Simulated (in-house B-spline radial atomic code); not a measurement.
Checks on a self-consistent run for neutral bohrium, [Rn] 5f14 (6d5/2)5 7s1 (10p3/2)1. Computed with a B-spline radial code for spherical atoms: Dirac-Hartree-Fock, average of the jj configuration, Fermi nucleus of rms radius 5.97332 fm.

```tsv
orbital	q	ε (Eh)	<1/r>	<r²>	small-component weight
1s1/2	2	-6256.51695	166.112	0.000165154	0.18328
2s1/2	2	-1251.75653	43.7496	0.00236523	0.044681
2p1/2	2	-1213.86736	43.9812	0.00155936	0.045098
2p3/2	4	-905.29254	27.2043	0.00270741	0.035223
3s1/2	2	-334.77626	15.5169	0.0154947	0.01564
3p1/2	2	-317.09997	15.4777	0.013663	0.015663
3p3/2	4	-242.71143	11.0289	0.0196161	0.012764
3d3/2	4	-215.66664	10.9086	0.0144741	0.01262
3d5/2	6	-202.32338	10.1797	0.016005	0.011975
4s1/2	2	-95.06250	6.61458	0.0699947	0.0059746
4p1/2	2	-86.61480	6.51822	0.0684515	0.0058876
4p3/2	4	-65.61364	5.03688	0.0923903	0.0048328
4d3/2	4	-52.49346	4.85901	0.0886638	0.004589
4d5/2	6	-48.93050	4.60051	0.0957126	0.0043478
4f5/2	6	-31.68997	4.36815	0.0835862	0.0039765
4f7/2	8	-30.67461	4.27153	0.08673	0.0038757
5s1/2	2	-24.27170	3.0008	0.280488	0.0021277
5p1/2	2	-20.55494	2.89066	0.295067	0.0020205
5p3/2	4	-14.85233	2.33222	0.394726	0.001613
5d3/2	4	-9.37203	2.11549	0.461196	0.0013728
5d5/2	6	-8.53544	2.01224	0.49908	0.0012829
5f5/2	6	-2.13069	1.6015	0.774096	0.00085633
5f7/2	8	-1.98521	1.54904	0.832853	0.00080986
6s1/2	2	-4.43282	1.29124	1.27489	0.00057416
6p1/2	2	-3.07300	1.19167	1.4759	0.00050294
6p3/2	4	-2.04527	0.924935	2.23145	0.00032751
6d5/2	5	-0.55386	0.607552	5.18354	0.00014102
7s1/2	1	-0.59406	0.455869	8.80393	8.2022e-05
10p3/2	1	-0.01933	0.0360391	1618.37	1.0415e-06
```

Electron-electron repulsion V_ee = 14494.9773 hartree.

(1) What total energy follows from the eigenvalues?

(2) Does the Dirac virial theorem hold?

(3) What diamagnetic shielding (Lamb formula) and susceptibility (Langevin formula) do the radii give?

## Answers

(1) The eigenvalues count the repulsion twice, so E = Σqε - V_ee = -27274.564 - 14494.977 = -41769.541 hartree; the run printed -41769.541.

(2) For a point nucleus E = -2c²Σq·w, with w the small-component weight. Here Σq·w = 1.1092 and c = 137.0360, so the ratio E/(-2c²Σq·w) is 1.002685; the finite nucleus accounts for the departure from 1.

(3) σ = (α²/3)Σq<1/r> = 1057/(3·137.036²) = 18762 ppm, and χ = -0.79199×10⁻⁶·Σq<r²> = -1338×10⁻⁶ cm³/mol with Σq<r²> = 1689.5 bohr². Both are non-relativistic formulas without the paramagnetism of open shells; for so heavy an element the full relativistic shielding is larger by tens of per cent and can be twice as large.

Cost: the run behind this needed 8.4 s on one thread (processor not recorded).
